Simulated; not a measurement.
Final energies of [AgF]+ in kcal/mol relative to the state "doublet", each level at its own relaxed geometry (unnamed code in def2-TZVP with def2 ECPs; the program runs unrestricted). A star marks a level that ends at another structure (bonds, symmetry or shape) than PBE0. A few starts can't show that the lowest structure is among them.

The multiplicity alone is fixed; the levels may sit in different spatial states of the open shells.

The structure taken as zero, at PBE0/def2-TZVP with def2 ECPs:

```xyz
2

Ag    -0.5206    -0.4417    -0.7076
F      0.5206     0.4417     0.7076
```
Charge +1, spin multiplicity 2.

```
state             ends at PBE0 as     PBE  r2SCAN  B3LYP (VWN5)   PBE0
-------  ------------------------  ------  ------  ------------  -----
doublet  bonds of the start (C∞v)     0.0     0.0           0.0    0.0
quartet  bonds of the start (C∞v)  105.5*   108.3         107.1  108.6
```

* quartet, PBE: same bonds (C∞v); against PBE0: Ag–F 2.04 against 2.41 Å, perhaps another electronic state.

Spin–orbit coupling is left out, which matters for heavy atoms.
